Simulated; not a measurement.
Correlation energies from several functionals, in hartree. Species: Tb62+ [He] 2s1; In2+ [Kr] 4d10 5s1; Au [Xe] 4f14 5d10 6s1; Sr [Kr] 5s2; Rg [Rn] 5f14 6d10 7s1. Method: non-relativistic Kohn-Sham, exchange-only LDA, spin-polarised, spherical densities, point nucleus; computed with a radial shooting solver on a logarithmic mesh with Libxc functionals. Every spin shell is full or empty, so the densities are truly spherical. Functionals are evaluated on that one density, not self-consistently.

functional      Tb62+     In2+       Au       Sr       Rg
PW92         -0.38546  -4.5638  -8.2009  -3.4387  -12.082
PZ           -0.38620  -4.5613  -8.2070  -3.4371  -12.099
Chachiyo     -0.38277  -4.5039  -8.1100  -3.3900  -11.963
PBEsol      -0.077997  -2.8707  -5.4058  -2.1108  -8.1585
LYP         -0.096158  -2.4145  -4.2821  -1.8342  -6.1961
PW91        -0.095693  -2.7435  -5.1786  -2.0024  -7.8438
TPSS        -0.057338  -2.5380  -4.8253  -1.8498  -7.3376
revTPSS     -0.059122  -2.5667  -4.8668  -1.8796  -7.3881
r2SCAN      -0.063510  -2.5440  -4.8872  -1.8708  -7.3993

Timing: 5 timed runs behind this needed 0.06 to 0.39 s of wall time each (median 0.22 s), on one thread (processor not recorded).
